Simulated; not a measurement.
The numbers below are computed, except where a source is named.
Fr3+, configuration [Hg] 6p4.

Level of theory: scalar-relativistic Kohn-Sham, PBE, spin-unpolarised, spherical densities, finite nucleus; Fermi nuclear charge, rms radius 5.6951 fm (a radial shooting solver on a logarithmic mesh with Libxc functionals).

Energy parts (hartree):
part                       energy
total                 -24246.2750
kinetic                27890.2110
electron-nucleus      -60796.7091
Hartree                 9087.0848
exchange-correlation    -426.8617

Orbitals (lengths in bohr, moments of r in powers of bohr; <r^-3> diverges for s and p1/2; r(90%) holds 90 % of the orbital's charge):
orbital  occ.  eigenvalue (hartree)   <1/r>  r(90%)  <r^-3>
1s          2             -3724.074   111.3  0.0273       -
2s          2             -682.2043   26.21  0.0970       -
2p          6             -577.1243   22.50  0.0934   37590
3s          2             -169.0698   9.697   0.236       -
3p          6             -139.4374   8.639   0.245    8921
3d         10             -111.4292   8.065   0.230    1039
4s          2             -41.68685   4.207   0.501       -
4p          6             -31.98253   3.747   0.542    2270
4d         10             -21.44608   3.381   0.580   237.7
4f         14             -10.00909   3.019   0.621   51.11
5s          2              -9.16938   1.841    1.06       -
5p          6              -6.30191   1.589    1.21   485.4
5d         10              -3.13750   1.276    1.51   38.56
6s          2              -2.00667  0.7612    2.43       -
6p          4              -1.35339  0.6159    2.97   74.23

The highest occupied level is 6p at -36.828 eV. The density falls to 0.001 e/bohr^3 at r = 3.76 bohr. Summed over all electrons, <r^2> = 50.05 bohr^2, which gives a Langevin (diamagnetic) susceptibility term of -39.6 x 10^-6 cm^3/mol. For comparison, the ionisation energy in NIST's Atomic Spectra Database is 39 eV (theoretical). In exact Kohn-Sham theory the highest level is minus the ionisation energy, but local and semilocal functionals leave it too shallow, through self-interaction and a potential that decays too fast; potentials with the right tail come closer.

Beside tabulated values, note that spin-unpolarised runs miss the spin-polarisation part of the exchange energy of open shells, and scalar-relativistic runs lack spin-orbit coupling.

The run behind this needed 0.16 s of wall time on one thread (processor not recorded).
